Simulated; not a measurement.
Os2+, configuration [Xe] 4f14 5d6.

Method: scalar-relativistic Kohn-Sham, BLYP, spin-polarised, spherical densities, finite nucleus; open shells are filled with parallel spins first (spin-orbit coupling, left out, can overturn this in heavy ions); Fermi nuclear charge, rms radius 5.4126 fm; computed with a radial shooting solver on a logarithmic mesh with Libxc functionals.

Energy parts (eV):
total: -469418.65
kinetic: 520089.97
electron-nucleus: -1161920.46
Hartree: 181629.49
exchange-correlation: -9217.65

Orbitals (lengths in bohr, moments of r in powers of bohr; <r^-3> diverges for s and p1/2; r(max) is where P^2 peaks):
| orbital | occ. | eigenvalue (eV) | <r^-3> | r(max) | <r^4> | <r^2> |
|---|---|---|---|---|---|---|
| 1s down | 1 | -73870.39 | - | 0.01103 | 5.123e-07 | 0.0004335 |
| 1s up | 1 | -73870.38 | - | 0.01103 | 5.123e-07 | 0.0004335 |
| 2s up | 1 | -12880.22 | - | 0.06340 | 0.00007626 | 0.006643 |
| 2s down | 1 | -12879.99 | - | 0.06340 | 0.00007626 | 0.006643 |
| 2p up | 3 | -11221.26 | 21900 | 0.05219 | 0.00006061 | 0.005531 |
| 2p down | 3 | -11221.07 | 21900 | 0.05219 | 0.00006061 | 0.005531 |
| 3s up | 1 | -3010.144 | - | 0.1788 | 0.002784 | 0.04300 |
| 3s down | 1 | -3010.067 | - | 0.1788 | 0.002784 | 0.04300 |
| 3p up | 3 | -2522.825 | 4935 | 0.1774 | 0.003018 | 0.04388 |
| 3p down | 3 | -2522.738 | 4935 | 0.1774 | 0.003018 | 0.04388 |
| 3d up | 5 | -1977.442 | 626.0 | 0.1444 | 0.002326 | 0.03637 |
| 3d down | 5 | -1977.284 | 626.0 | 0.1444 | 0.002326 | 0.03637 |
| 4s up | 1 | -648.3306 | - | 0.4048 | 0.06418 | 0.2105 |
| 4s down | 1 | -648.1084 | - | 0.4048 | 0.06418 | 0.2105 |
| 4p up | 3 | -488.4225 | 1163 | 0.4250 | 0.08566 | 0.2400 |
| 4p down | 3 | -488.2151 | 1163 | 0.4251 | 0.08559 | 0.2400 |
| 4d up | 5 | -289.6829 | 127.3 | 0.4345 | 0.1230 | 0.2769 |
| 4d down | 5 | -289.4417 | 127.3 | 0.4345 | 0.1226 | 0.2767 |
| 5s up | 1 | -109.1915 | - | 0.9149 | 1.908 | 1.142 |
| 5s down | 1 | -107.4381 | - | 0.9114 | 1.870 | 1.130 |
| 4f up | 7 | -68.9387 | 22.89 | 0.4055 | 0.3290 | 0.3847 |
| 5p up | 3 | -68.7266 | 178.6 | 1.033 | 3.671 | 1.552 |
| 4f down | 7 | -68.5298 | 23.00 | 0.4053 | 0.3174 | 0.3799 |
| 5p down | 3 | -66.5190 | 182.3 | 1.028 | 3.621 | 1.538 |
| 5d up | 5 | -23.7796 | 10.14 | 1.351 | 19.73 | 3.347 |
| 5d down | 1 | -21.3710 | 9.959 | 1.347 | 22.81 | 3.531 |

The highest occupied level is 5d down at -21.371 eV. Spin moment in Bohr magnetons: 4. For comparison, the ionisation energy in NIST's Atomic Spectra Database is 25 eV (theoretical). In exact Kohn-Sham theory the highest level is minus the ionisation energy, but local and semilocal functionals leave it too shallow, through self-interaction and a potential that decays too fast; potentials with the right tail come closer. The electron density at the nucleus is 1.79e+06 e/bohr^3 (large components only). Summed over all electrons, <r^2> = 42.55 bohr^2, which gives a Langevin (diamagnetic) susceptibility term of -33.7 x 10^-6 cm^3/mol.

The calculation behind this took 0.37 s of wall time on one thread (processor not recorded).
